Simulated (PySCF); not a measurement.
Caution: the highest occupied level lies above zero, as is common for small anions with this functional because of self-interaction error, even in a basis with diffuse functions.

Z-matrix (Å, degrees):
```
B
O 1 1.3808
H 2 0.9976 1 111.56
O 1 1.3808 2 118.00 3 0.00
H 4 0.9976 1 111.56 2 0.00
```
Charge -1, spin multiplicity 1.

Problem. What HOMO and total energy does B3LYP-D3(BJ)/def2-TZVPD (PySCF 2.14.0) give?

Solution. 
```
Item                 Value
------------  ------------
HOMO               0.73 eV
total energy  -176.6338 Ha
```
